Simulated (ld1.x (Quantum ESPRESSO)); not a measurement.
Logarithmic derivatives: H (Z = 1), TM

* Element: H (Z = 1)
* Generator: ld1.x (Quantum ESPRESSO) 7.5
* Type: norm-conserving Troullier–Martins (Kleinman–Bylander form)
* Functional: PBE
* Relativity: scalar-relativistic
* Frozen core: none
* Valence charge: 1
* Reference configuration: 1s1
* Partial waves: 1s (bound): rc 1.05 bohr; 2p channel at 0.25 Ry: rc 1.10 bohr
* Local potential: the p channel
* Core correction: none

The phase is arctan(r·u′/u) with u = r·R(r), unwrapped; energies in Ry, scanned from -2 to 5 Ry. A pole is an energy at which the radial function vanishes at the test radius. The pseudo phase is shifted by a multiple of π to meet the all-electron one at the reference energy, and phase errors are pseudo minus all-electron; the curves can meet again beyond the range given. Levels narrower than the energy grid can be missing from the lists of poles.

```csv
channel,radius (bohr),reference energy (Ry),"poles, all-electron","poles, pseudo",unbroken range about the reference energy with phases within 0.05 rad,phase error 1 Ry above the reference energy (rad)
s,1.20,-0.48,3.15,3.17,the whole range,+0.000
p,1.20,0.25,none,none,the whole range,+0.000
```

Phases in the s channel:

| E (Ry) | all-electron | pseudo |
| --- | --- | --- |
| -2.00 | 0.768 | 0.768 |
| -1.52 | 0.592 | 0.592 |
| -1.04 | 0.322 | 0.322 |
| -0.56 | -0.071 | -0.071 |
| -0.08 | -0.516 | -0.516 |
| 0.40 | -0.877 | -0.877 |
| 0.88 | -1.120 | -1.120 |
| 1.36 | -1.280 | -1.279 |
| 1.84 | -1.390 | -1.389 |
| 2.32 | -1.470 | -1.469 |
| 2.80 | -1.533 | -1.531 |
| 3.28 | -1.584 | -1.582 |
| 3.76 | -1.627 | -1.625 |
| 4.24 | -1.666 | -1.664 |
| 4.72 | -1.703 | -1.700 |

The calculation behind this took 0.19 s on one thread (processor not recorded).
